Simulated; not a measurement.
Values are calculated unless marked as measured or tabulated.
Species: Rf3+. Configuration: [Rn] 5f14 7s1.

Code: a radial shooting solver on a logarithmic mesh with Libxc functionals. Model: non-relativistic Kohn-Sham, LDA (Slater exchange, Perdew-Wang correlation), spin-polarised, spherical densities, point nucleus; open shells are filled with parallel spins first (spin-orbit coupling, left out, can overturn this in heavy ions); relativity is left out, which matters for an element this heavy.

Energy parts (hartree):
total: -34328.3746
kinetic: 34320.1082
electron-nucleus: -81371.6544
Hartree: 13243.7921
exchange-correlation: -520.6205

Orbitals (lengths in bohr, moments of r in powers of bohr; r(90%) holds 90 % of the orbital's charge):
orbital,occ.,eigenvalue (hartree),<r^4>,r(90%)
1s up,1,-4760.702,2.001e-07,0.0258
1s down,1,-4760.702,2.001e-07,0.0258
2s up,1,-847.2929,0.00003068,0.0926
2s down,1,-847.2926,0.00003068,0.0926
2p up,3,-823.3719,0.00001887,0.0821
2p down,3,-823.3716,0.00001887,0.0821
3s up,1,-222.8762,0.0009495,0.217
3s down,1,-222.8760,0.0009495,0.217
3p up,3,-210.8055,0.0008127,0.209
3p down,3,-210.8052,0.0008127,0.209
3d up,5,-188.1727,0.0005050,0.187
3d down,5,-188.1725,0.0005050,0.187
4s up,1,-60.50138,0.01681,0.443
4s down,1,-60.50100,0.01681,0.443
4p up,3,-54.67949,0.01682,0.444
4p down,3,-54.67911,0.01682,0.444
4d up,5,-43.73597,0.01637,0.443
4d down,5,-43.73560,0.01637,0.443
4f up,7,-28.36552,0.01412,0.428
4f down,7,-28.36518,0.01412,0.428
5s up,1,-14.25458,0.2617,0.876
5s down,1,-14.25388,0.2616,0.876
5p up,3,-11.81987,0.3036,0.911
5p down,3,-11.81911,0.3035,0.911
5d up,5,-7.45376,0.4414,1.00
5d down,5,-7.45285,0.4413,1.00
5f up,7,-2.14577,1.532,1.36
5f down,7,-2.14420,1.523,1.36
6s up,1,-2.83069,6.561,1.97
6s down,1,-2.82701,6.500,1.96
6p up,3,-2.12648,10.21,2.20
6p down,3,-2.12093,10.01,2.19
7s up,1,-0.89787,162.9,4.39
7s down,0,-0.86211,166.6,4.42

The highest occupied level is 7s up at -24.432 eV. Virial ratio -V/T = 2.00024. Summed over all electrons, <r^2> = 56.36 bohr^2, which gives a Langevin (diamagnetic) susceptibility term of -44.6 x 10^-6 cm^3/mol.

Cost: the run behind this took 0.36 s of wall time on one thread (processor not recorded).
